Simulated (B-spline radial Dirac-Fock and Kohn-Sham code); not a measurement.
Bk²⁸⁺: scattering cross sections and density moments

System: the Bk²⁸⁺ ion, configuration [Xe] 4f14 5d1.

Method: Dirac-Fock orbitals of the configuration average with a finite nucleus. Computed with a B-spline atomic structure program.

```
Sum of ⟨r⟩                          : 18.51 bohr
Sum of ⟨r²⟩                         : 7.940 bohr²
Sum of ⟨1/r⟩                        : 839.20 per bohr
Langevin diamagnetic susceptibility : -6.29 × 10⁻⁶ cm³/mol
Lamb shielding (α²/3)Σ⟨1/r⟩         : 14900 ppm
```

Coherent scattering is the Thomson cross section weighted by f₀², without anomalous dispersion; incoherent scattering is Klein-Nishina weighted by S. The Lamb formula is the non-relativistic shielding expression. Electron correlation is left out. A dash stands where the photon energy is too low for the impulse approximation behind that column.

```csv
hν (keV),coherent (b),incoherent (b),incoherent per electron (b)
2,3099,–,–
5,2786,2.217,0.0321
17.4793,1277,11.31,0.164
20,1101,12.70,0.184
30,666.3,17.04,0.247
50,329.7,22.26,0.323
500,6.318,19.10,0.277
1000,1.685,14.31,0.207
```

Incoherent scattering overtakes coherent scattering between 50 and 500 keV.
